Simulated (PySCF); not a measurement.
Predicted microwave data (PBE0/pcSseg-1 in PySCF (dipole) on a GFN2-xTB geometry, gas phase) for one isomer of C5H15NSi2:

| Item | Value |
| --- | --- |
| Rotational constants | A = 4378, B = 391.6, C = 374.8 MHz |
| Dipole components | \|μa\| = 0.99 D, \|μb\| = 1.46 D, \|μc\| = 0.41 D |
| Inertial defect | -57.42 u·Å² |
| κ | -0.99 |

Question: Which candidate fits, each taken in the one conformer that was computed?
A. `[CH3:1][CH:2]([CH3:3])[Si@@H:4]1[CH2:5][CH2:6][SiH2:7][NH:8]1` with C1–C2–Si4–C5 -70°, C2–Si4–C5–C6 -147°, Si4–C5–C6–Si7 37°, C5–C6–Si7–N8 -28°, C6–Si7–N8–Si4 7°
B. `[CH3:1][N:2]([CH3:3])[Si@H:4]1[CH2:5][CH2:6][CH2:7][SiH2:8]1` with C1–N2–Si4–C5 48°, N2–Si4–C5–C6 145°, Si4–C5–C6–C7 -54°, C5–C6–C7–Si8 52°, C6–C7–Si8–Si4 -25°
C. `[CH3:1][CH2:2]/[CH:3]=[CH:4]/[SiH2:5][NH:6][SiH2:7][CH3:8]` with C1–C2–C3–C4 -122°, C3–C4–Si5–N6 -165°, C4–Si5–N6–Si7 179°, Si5–N6–Si7–C8 -179°
D. `[CH3:1][CH2:2][NH:3][Si@H:4]1[CH2:5][Si@H:6]([CH3:7])[CH2:8]1` with C1–C2–N3–Si4 -80°, C2–N3–Si4–C5 -167°
E. `[CH2:1]=[CH:2][N:3]([SiH3:4])[C@@H:5]([CH3:6])[CH2:7][SiH3:8]` with C1–C2–N3–Si4 5°, C2–N3–C5–C6 -67°, N3–C5–C7–Si8 52°

Answer: C. It is CC/C=C/[SiH2]N[SiH2]C, a near-prolate asymmetric top, point group C1. The candidates at the same level (rigid rotor, commonest isotopes):

```
                      SMILES  A (MHz)  B (MHz)  C (MHz)  μa (D)  μb (D)  μc (D)  Δ (u·Å²)  point group                        rotor
      CN(C)[Si@H]1CCC[SiH2]1     2307    987.3    770.0    0.78    0.60    0.41    -74.63           C1               asymmetric top
     CC(C)[Si@@H]1CC[SiH2]N1     2678    862.0    786.1    0.46    0.21    0.14   -132.16           C1  near-prolate asymmetric top
       CC/C=C/[SiH2]N[SiH2]C     4378    391.6    374.8    0.99    1.46    0.41    -57.42           C1  near-prolate asymmetric top
      CCN[Si@H]1C[Si@H](C)C1     4042    627.6    608.2    0.83    0.27    0.18    -99.47           C1  near-prolate asymmetric top
C=CN([SiH3])[C@@H](C)C[SiH3]     1504     1021    910.2    0.63    1.30    0.49   -275.78           C1               asymmetric top
```

`CN(C)[Si@H]1CCC[SiH2]1` has B 152 % too high; `C=CN([SiH3])[C@@H](C)C[SiH3]` has B 161 % too high; `CC(C)[Si@@H]1CC[SiH2]N1` has B 120 % too high; `CCN[Si@H]1C[Si@H](C)C1` has C 62 % too high. No structure here is proved a minimum.

Timing: 5 timed runs behind this (PBE0/pcSseg-1 NMR shielding; inputs of 23 atoms) took 47 s to 1.7 min of wall time each (median 83 s), on one thread of Arm Neoverse N1 or Intel Xeon 6975P-C. The hosts were shared with other jobs, which can slow a run.
